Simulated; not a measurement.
Values are calculated unless marked as measured or tabulated.
Trend from Rf+ to Hs+: ionisation energy by Delta-SCF between NIST ground configurations, and size. Code: a radial shooting solver on a logarithmic mesh with Libxc functionals. Model: Dirac Kohn-Sham, PBE, spin-unpolarised, spherical densities, finite nucleus; open shells fill j = l - 1/2 first; Fermi nuclear charge, rms radius of each element as measured or else 0.836 A^(1/3) + 0.57 fm.

| species | configuration | configuration of the ion | IE (eV) | NIST (eV) | kind | -e(HOMO) (eV) | r at 0.001 e/bohr^3 (bohr) |
|---|---|---|---|---|---|---|---|
| Rf+ | [Rn] 5f14 6d1 7s2 | [Rn] 5f14 7s2 | 14.375 | 14.35 | theory | 9.932 (6d3/2) | 4.55 |
| Db+ | [Rn] 5f14 6d2 7s2 | [Rn] 5f14 6d2 7s1 | 16.769 | 14 | theory | 11.186 (6d3/2) | 4.50 |
| Sg+ | [Rn] 5f14 6d3 7s2 | [Rn] 5f14 6d3 7s1 | 17.651 | 17.1 | semi-emp. | 12.394 (6d3/2) | 4.44 |
| Bh+ | [Rn] 5f14 6d4 7s2 | [Rn] 5f14 6d4 7s1 | 18.482 | 17.5 | semi-emp. | 13.570 (6d3/2) | 4.37 |
| Hs+ | [Rn] 5f14 6d5 7s2 | [Rn] 5f14 6d5 7s1 | 19.419 | 18.2 | semi-emp. | 12.883 (6d5/2) | 4.31 |

Reference values: NIST Atomic Spectra Database (exp. = measured, semi-emp. = semi-empirical, theory = theoretical value adopted there). Spin polarisation and multiplet splitting are left out, so open shells lie too high by an amount that depends on their filling.

Beside tabulated values, note that spin-unpolarised runs miss the spin-polarisation part of the exchange energy of open shells.

Time and hardware: 10 timed runs behind this took 0.26 to 0.29 s of wall time each (median 0.28 s), on one thread (processor not recorded).
